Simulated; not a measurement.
`[SiH3]B1C[SiH]1[SiH3]` and `[SiH3]B1C[SiH2]1` differ in one atom or group.

PBE0-D4/def2-TZVP geometries, multiplicity 1.

```tsv
property	`[SiH3]B1C[SiH]1[SiH3]`
HOMO energy (PBE0/def2-TZVPP) / eV	-6.73
LUMO energy (ωB97M-V/def2-TZVPP) / eV	-0.07
HOMO–LUMO gap (B3LYP/def2-TZVPP) / eV	4.39
HOMO–LUMO gap (PBE/def2-TZVPP) / eV	2.89
LUMO energy (PBE/def2-TZVPP) / eV	-2.88
size of the dipole moment (B3LYP/def2-TZVPP) / D	1.46
```

Q: What does the change do to each property? (Best estimate.)

A: the program gave:
```
                                        property  `[SiH3]B1C[SiH2]1`  shift
              HOMO energy (PBE0/def2-TZVPP) / eV               -6.88  -0.15
           LUMO energy (ωB97M-V/def2-TZVPP) / eV                0.08   0.15
           HOMO–LUMO gap (B3LYP/def2-TZVPP) / eV                4.66   0.27
             HOMO–LUMO gap (PBE/def2-TZVPP) / eV                3.13   0.24
               LUMO energy (PBE/def2-TZVPP) / eV               -2.76   0.12
size of the dipole moment (B3LYP/def2-TZVPP) / D                1.54   0.08
```

With PBE0 the HOMO falls by 0.15 eV and the LUMO rises by 0.14 eV, so the gap widens by about 0.29 eV. PBE moves the HOMO by -0.13 eV and ωB97M-V by -0.19 eV. Dipoles are sizes alone; their direction can turn.

B3LYP here is the variant with VWN-RPA as its local correlation; programs differ in this.

Positive LUMOs are unbound, so they and the gaps depend on the basis.

Wall-clock times of runs on species here (11 to 14 atoms): PBE0-D4/def2-TZVPP single point (2 runs), 3.9 to 4.1 s each on 2 to 4 threads; B97M-V/def2-TZVPP single point, 14 s on 2 threads; PBE0-D4/def2-TZVP relaxation (2 runs), 38 to 47 s each on 2 to 4 threads; PBE0-D4/def2-TZVP vibrational analysis, 2.8 min on 2 threads. The processor was Arm Neoverse V2. The hosts were shared, and the program was a development build.
